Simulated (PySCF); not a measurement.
CH3Cl3Ge.
Atom-mapped SMILES: `[Cl:1][C:2]([Cl:3])([Cl:4])[GeH3:5]` (hydrogens: H6, H7, H8 on Ge5)

Linear response at CAM-B3LYP/def2-SVPD (PySCF, frozen core in the response, non-relativistic). Geometry: PBE0-D3(BJ)/def2-SVP; no solvent, vibrations or thermal averaging. Relativistic effects, spin–orbit coupling among them, are left out although an element past zinc is present.

Static isotropic polarisability: 85.06 au (12.60 Å³), principal values 84.9, 85.2, 85.2 au.

What is the polarisability at 1064 nm and at the sodium D line?

85.81 au at 1064 nm (+0.9 %), 87.59 au at 589.3 nm (+3.0 %). The rise at 589.3 nm is 3.35 times that at 1064 nm; a pure ω² law gives 3.26. The lowest singlet lies at 201 nm, shorter than both wavelengths.

What is the isotropic C6 coefficient between two such molecules, C6 = (3/π)∫α(iω)² dω?

2763 au (Eh·bohr⁶) by a ten-point quadrature over imaginary frequencies, which is 1650 eV·Å⁶ or 159 J·nm⁶/mol.

Which effective excitation energy ω̄ makes London's formula C6 = (3/4)α²ω̄ exact here?

ω̄ = 4·C6/(3α²) = 0.509 Eh = 13.9 eV. A one-pole form α(ω) = α/(1 − ω²/ω̄²) fitted to the 1064 nm value gives 12.4 eV. London's choice of the ionisation energy (10.58 eV, ΔSCF at the same level) gives C6 = 2110 au, 24 % too low.

What molar refraction at the D line follows from R = (4π/3)·N_A·α′, with α′ the polarisability volume?

α′ = 12.98 Å³ gives R = 32.74 cm³/mol, for isolated, non-vibrating species.

What three-body coefficient follows from the one-pole estimate C9 = (3/4)·α·C6?

176000 au. This is an estimate from the two numbers above, not a computed integral.

What n − 1 at the D line would an ideal gas of it have at 273.15 K and 1 atm (2.6868 × 10¹⁹ cm⁻³), by n − 1 = 2π·N·α′?

21.91 × 10⁻⁴, a formal value whether or not that pressure can be reached.

How anisotropic is the static polarisability, by Δα² = ½[(α1 − α2)² + (α2 − α3)² + (α3 − α1)²]?

Δα = 0.3 au, or 0.00 of the isotropic value.

The lowest 6 singlets have (eV, f): 6.18, 0.016; 6.49, 0.000; 6.76, 0.000; 6.76, 0.000; 7.35, 0.034; 7.35, 0.034. What share of the static polarisability do they carry in the sum over states α = Σ f/ω²?

1.24 au, 1.5 % of α; the largest term, 0.46 au, is that of the state at 7.35 eV. Their oscillator strengths add up to 0.08. Higher states carry the rest.

Run times: of two timed runs behind this (TDDFT CAM-B3LYP/def2-SVPD; inputs of 8 atoms), the shorter took 28 s of wall time and the longer 95 s, on one thread (processor not recorded).
